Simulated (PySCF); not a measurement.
Input for PySCF:
```python
from pyscf import gto, scf, dft

mol = gto.M(
    atom='''
N    -0.00000000   -0.00000000   -0.43539476
N     0.00000000    0.00000000    0.64482984
H     0.00000000    0.00000000   -2.29056624
''',
    basis='cc-pvdz',
    charge=1,
    verbose=4,
)

mf = dft.RKS(mol)
mf.xc = 'pbe'
mf.kernel()
mo_i, mo_e, stable_i, stable_e = mf.stability(internal=True, external=True, return_status=True, nroots=6, tol=1e-6)
print('internally stable:', stable_i, ' externally stable:', stable_e)
if not stable_e:
    umf = mf.to_uhf() if not hasattr(mf, 'xc') else mf.to_uks()
    umf.scf_summary = {}
    umf.kernel(umf.make_rdm1(mo_e, umf.mo_occ))
```

Task: What does this run give for the Mulliken (on the basis functions themselves) charges in atom order, HOMO energy, total energy, HOMO-LUMO gap, number of basis functions, nuclear repulsion energy?

Result: 
| Property | Result |
|---|---|
| Mulliken (on the basis functions themselves) charges in atom order | N1 0.14, N2 0.22, H3 0.64 |
| HOMO energy | -18.38 eV |
| total energy | -109.5087 Eh |
| HOMO-LUMO gap | 3.74 eV |
| number of basis functions | 33 |
| nuclear repulsion energy | 27.2626 Eh |
